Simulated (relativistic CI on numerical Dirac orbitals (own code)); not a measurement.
Electric-dipole transitions in Md⁶⁰⁺

These numbers are calculated, not measured: Dirac-Coulomb-Breit CI, KLI orbitals optimised for each configuration, model QED (radiative potential, 1s self-energy scaled to tabulated hydrogen-like ionisation energies), unscaled Slater integrals (own radial code, finite nucleus).

Configuration list (outside the closed core [Ar] 3d10): 4s²4p⁶4d⁵, 4s²4p⁶4d⁴4f, 4s²4p⁵4d⁶, 4s4p⁶4d⁵4f, 4p⁶4d⁷, 4p⁵4d⁸, 4s²4p⁶4d³5s², 4s²4p⁶4d²4f5s², 4s4p⁶4d³4f5s². Double excitations out of closed p, d and f shells are left out; levels of such configurations are missing from the list, as are those of other unlisted configurations, and high levels can miss mixing partners.

```tsv
λ vac (nm)	Lower	Upper	A (s⁻¹)	log gf	S velocity/length
2.6793	4s²4p⁶4d⁵ ²D5/2 [1]	4s²4p⁶4d⁴4f ²F°5/2 [105]	9.88e+11	-0.20	0.72
2.6844	4s²4p⁶4d⁵ ²D5/2 [1]	4s²4p⁶4d⁴4f ²P°3/2 [103]	9.35e+11	-0.39	0.73
2.6937	4s²4p⁶4d⁵ ²D5/2 [1]	4s²4p⁶4d⁴4f ²F°5/2 [99]	9.44e+12	0.79	0.72
2.7043	4s²4p⁶4d⁵ ²D5/2 [1]	4s²4p⁶4d⁴4f ²P°3/2 [95]	8.00e+12	0.55	0.73
2.7103	4s²4p⁶4d⁵ ²D5/2 [1]	4s²4p⁵4d⁶ ²F°7/2 [94]	1.51e+12	0.12	0.75
2.7359	4s²4p⁶4d⁵ ²D5/2 [1]	4s²4p⁶4d⁴4f ²F°7/2 [91]	6.35e+12	0.76	0.74
2.9211	4s²4p⁶4d⁵ ²H11/2 [5]	4s²4p⁶4d⁴4f ²G°9/2 [172]	3.78e+11	-0.32	0.67
2.9233	4s²4p⁶4d⁵ ⁶S5/2 [2]	4s²4p⁶4d⁴4f ⁴D°7/2 [162]	1.33e+12	0.13	0.71
2.9466	4s²4p⁶4d⁵ ⁴D3/2 [4]	4s²4p⁶4d⁴4f ²P°3/2 [167]	9.56e+11	-0.30	0.70
2.9624	4s²4p⁶4d⁵ ²H11/2 [5]	4s²4p⁶4d⁴4f ²G°9/2 [165]	1.03e+12	0.13	0.67
2.9746	4s²4p⁶4d⁵ ⁴G7/2 [3]	4s²4p⁶4d⁴4f ⁴D°7/2 [162]	6.01e+11	-0.20	0.68
2.9875	4s²4p⁶4d⁵ ²G9/2 [6]	4s²4p⁶4d⁴4f ²G°9/2 [165]	5.43e+11	-0.14	0.67
3.0121	4s²4p⁶4d⁵ ²F7/2 [8]	4s²4p⁶4d⁴4f ²D°5/2 [166]	7.33e+11	-0.22	0.66
3.2164	4s²4p⁶4d⁵ ²G9/2 [6]	4s²4p⁵4d⁶ ²F°7/2 [127]	7.13e+11	-0.05	0.69
3.2214	4s²4p⁶4d⁵ ²H11/2 [5]	4s²4p⁵4d⁶ ²G°9/2 [124]	8.04e+11	0.10	0.68
3.2367	4s²4p⁶4d⁵ ²F7/2 [8]	4s²4p⁵4d⁶ ²F°5/2 [131]	6.51e+11	-0.21	0.68
3.2515	4s²4p⁶4d⁵ ²H11/2 [5]	4s²4p⁵4d⁶ ²H°11/2 [118]	3.31e+11	-0.20	0.70
3.2609	4s²4p⁶4d⁵ ²F7/2 [8]	4s²4p⁵4d⁶ ²G°7/2 [126]	5.67e+11	-0.14	0.71
3.2633	4s²4p⁶4d⁵ ²D5/2 [1]	4s²4p⁵4d⁶ ²P°3/2 [47]	5.19e+11	-0.48	0.71
3.2683	4s²4p⁶4d⁵ ²H11/2 [5]	4s²4p⁵4d⁶ ²H°11/2 [115]	3.86e+11	-0.13	0.71
3.2714	4s²4p⁶4d⁵ ²G9/2 [6]	4s²4p⁵4d⁶ ²G°9/2 [121]	6.12e+11	-0.01	0.70
3.2819	4s²4p⁶4d⁵ ⁶S5/2 [2]	4s²4p⁵4d⁶ ²F°5/2 [101]	5.91e+11	-0.24	0.71
3.2822	4s²4p⁶4d⁵ ⁴G7/2 [3]	4s²4p⁵4d⁶ ⁴G°7/2 [111]	6.09e+11	-0.10	0.70
3.2838	4s²4p⁶4d⁵ ²D5/2 [1]	4s²4p⁵4d⁶ ²D°5/2 [46]	5.34e+11	-0.29	0.71
3.2862	4s²4p⁶4d⁵ ²D5/2 [1]	4s²4p⁵4d⁶ ⁴D°7/2 [45]	2.67e+11	-0.46	0.70
3.3188	4s²4p⁶4d⁵ ⁶S5/2 [2]	4s²4p⁵4d⁶ ²F°7/2 [94]	4.56e+11	-0.22	0.72
3.3602	4s²4p⁶4d⁵ ²H11/2 [5]	4s²4p⁵4d⁶ ²I°13/2 [100]	4.53e+11	0.03	0.72
3.3634	4s²4p⁶4d⁵ ⁴G7/2 [3]	4s²4p⁵4d⁶ ²G°9/2 [98]	6.39e+11	0.04	0.72
3.3684	4s²4p⁶4d⁵ ²G9/2 [6]	4s²4p⁵4d⁶ ⁴G°11/2 [106]	6.30e+11	0.11	0.72
3.3815	4s²4p⁶4d⁵ ²D5/2 [1]	4s²4p⁵4d⁶ ⁴D°7/2 [42]	2.71e+11	-0.43	0.74
```

Terms are leading LS components. Brackets give the number of a level in order of energy, since labels repeat. The list gives strong lines, with weight on those to low levels, among the lowest 200 of 1946 levels, so that lines to higher ones, which can be the strongest, are missing. Levels whose partners in the same complex of configurations lie outside the list can be far off, and so can their lines. Rates are taken at the computed energies, electric ones in the length gauge. A velocity-to-length ratio far from 1 marks an uncertain rate.

At this charge energies of transitions that change n are usually good to better than 1 %, and those within a shell (Δn = 0) to a few per cent.

LS names give the leading component of a level, which can be under half, so a name can repeat, a term be missing and a line seem to break the LS rules.

Run time: the run behind this needed 1.8 s (wall time) on one thread of Arm Neoverse N1. The host was shared, so the time is rough.
